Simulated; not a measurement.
The numbers below are computed, except where a source is named.
Species: the fermium ion Fm53+. Configuration: [Kr] 4d10 4f1.

Level of theory: Dirac Kohn-Sham, LB94 model potential, spin-unpolarised, spherical densities, finite nucleus; open shells fill j = l - 1/2 first; Fermi nuclear charge, rms radius 5.89 fm (estimated from 0.836 A^(1/3) + 0.57 fm) (a radial shooting solver on a logarithmic mesh with Libxc functionals).

Energy parts (Ry):
| part | energy |
|---|---|
| kinetic | 85914.9136 |
| electron-nucleus | -164669.5827 |
| Hartree | 13852.7192 |
(The LB94 potential has no energy functional, so no total or exchange-correlation energy is given.)

Orbitals (lengths in bohr, moments of r in powers of bohr):
| orbital | occ. | eigenvalue (Ry) | <r^4> | <1/r> |
|---|---|---|---|---|
| 1s1/2 | 2 | -10675.50 | 1.235e-07 | 143.6 |
| 2s1/2 | 2 | -2220.696 | 0.00001597 | 37.08 |
| 2p1/2 | 2 | -2158.850 | 8.816e-06 | 37.22 |
| 2p3/2 | 4 | -1726.038 | 0.00001952 | 25.16 |
| 3s1/2 | 2 | -719.2669 | 0.0005497 | 13.43 |
| 3p1/2 | 2 | -690.3697 | 0.0004554 | 13.37 |
| 3p3/2 | 4 | -587.0084 | 0.0007932 | 10.19 |
| 3d3/2 | 4 | -541.5875 | 0.0004877 | 10.07 |
| 3d5/2 | 6 | -521.6646 | 0.0005672 | 9.491 |
| 4s1/2 | 2 | -316.1027 | 0.008819 | 6.129 |
| 4p1/2 | 2 | -302.8899 | 0.008480 | 6.060 |
| 4p3/2 | 4 | -270.4301 | 0.01309 | 4.944 |
| 4d3/2 | 4 | -249.8470 | 0.01179 | 4.826 |
| 4d5/2 | 6 | -243.6291 | 0.01313 | 4.619 |
| 4f5/2 | 1 | -219.1659 | 0.009105 | 4.451 |
| 4f7/2 | 0 | -217.1962 | 0.009549 | 4.375 |

The highest occupied level is 4f5/2 at -2981.9 eV. Summed over all electrons, <r^2> = 2.061 bohr^2, which gives a Langevin (diamagnetic) susceptibility term of -1.63 x 10^-6 cm^3/mol. The density falls to 0.001 e/bohr^3 at r = 0.83 bohr. The electron density at the nucleus is 1.217e+07 e/bohr^3. For comparison, the ionisation energy in NIST's Atomic Spectra Database is 2950 eV (theoretical). In exact Kohn-Sham theory the highest level is minus the ionisation energy, but local and semilocal functionals leave it too shallow, through self-interaction and a potential that decays too fast; potentials with the right tail come closer.

Beside tabulated values, note that spin-unpolarised runs miss the spin-polarisation part of the exchange energy of open shells.

Cost: the calculation behind this took 0.11 s on one thread (processor not recorded).
